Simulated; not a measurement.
All-electron atom: Fr10+ in [Xe] 4f13 5d10 (not the ground configuration). All-electron calculation, scalar-relativistic Kohn-Sham, r2SCAN, spin-polarised, spherical densities, finite nucleus; open shells are filled with parallel spins first (spin-orbit coupling, left out, can overturn this in heavy ions); meta-GGA in the generalised Kohn-Sham scheme; Fermi nuclear charge, rms radius 5.6951 fm. Program: a radial shooting solver on a logarithmic mesh with Libxc functionals.

Normalised radial functions P(r) = r R(r), r in bohr:

```
   r/bohr * 5s down (the largest magnitude, 1.3, reaches the edge; | marks zero)
 0.001967                             |   *
 0.002958                             |    *
 0.004449                             |    *
 0.006744                             |    *
  0.01014                             |   *
  0.01525                             |*
  0.02293                         *   |
  0.03449                     *       |
  0.05186                       *     |
  0.07799                             |   *
   0.1173                             |           *
   0.1764                             |*
   0.2652            *                |
   0.4021                            *|
   0.6046                             |                          *
   0.9093                             |                      *
    1.367                             |     *
    2.056                             *
    3.092                             *
```

5s down: eigenvalue -371.02 eV, 4 radial nodes at r = 0.0170, 0.0692, 0.179, 0.408 bohr, <r> = 0.741 bohr, 90 % of the charge inside 1.05 bohr.

The calculation behind this took 0.24 s on one thread (processor not recorded).
